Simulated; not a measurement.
Ti I, configuration [Ar] 3d2 4s2.

All-electron calculation, Dirac Kohn-Sham, PBE, spin-unpolarised, spherical densities, finite nucleus; open shells are shared between the two j in proportion to 2j + 1; Fermi nuclear charge, rms radius 3.5921 fm. Program: a radial shooting solver on a logarithmic mesh with Libxc functionals.

Energy parts (hartree):
| part | energy |
|---|---|
| total | -853.57119 |
| kinetic | 861.88938 |
| electron-nucleus | -2030.47866 |
| Hartree | 356.95790 |
| exchange-correlation | -41.93981 |

Orbitals (lengths in bohr, moments of r in powers of bohr; r(max) is where P^2 peaks):
| orbital | occ. | eigenvalue (hartree) | r(max) | <1/r> | <r^2> | small-component weight |
|---|---|---|---|---|---|---|
| 1s1/2 | 2 | -178.8975 | 0.04555 | 21.80 | 0.006513 | 6.21e-03 |
| 2s1/2 | 2 | -19.72767 | 0.2689 | 4.559 | 0.1248 | 1.08e-03 |
| 2p1/2 | 2 | -16.46357 | 0.2181 | 4.491 | 0.1025 | 1.06e-03 |
| 2p3/2 | 4 | -16.25144 | 0.2203 | 4.434 | 0.1043 | 1.05e-03 |
| 3s1/2 | 2 | -2.30135 | 0.8695 | 1.398 | 1.170 | 2.22e-04 |
| 3p1/2 | 2 | -1.44401 | 0.8977 | 1.272 | 1.377 | 1.90e-04 |
| 3p3/2 | 4 | -1.41983 | 0.9041 | 1.260 | 1.398 | 1.88e-04 |
| 3d3/2 | 0.8 | -0.15756 | 0.9797 | 0.8667 | 3.555 | 9.83e-05 |
| 3d5/2 | 1.2 | -0.15587 | 0.9821 | 0.8636 | 3.585 | 9.78e-05 |
| 4s1/2 | 2 | -0.16414 | 2.920 | 0.3693 | 14.25 | 2.21e-05 |

The highest occupied level is 3d5/2 at -4.241 eV. The electron density at the nucleus is 8499 e/bohr^3. Summed over all electrons, <r^2> = 47.22 bohr^2, which gives a Langevin (diamagnetic) susceptibility term of -37.4 x 10^-6 cm^3/mol. The density falls to 0.001 e/bohr^3 at r = 4.84 bohr.

The calculation behind this took 0.09 s of wall time on one thread (processor not recorded).
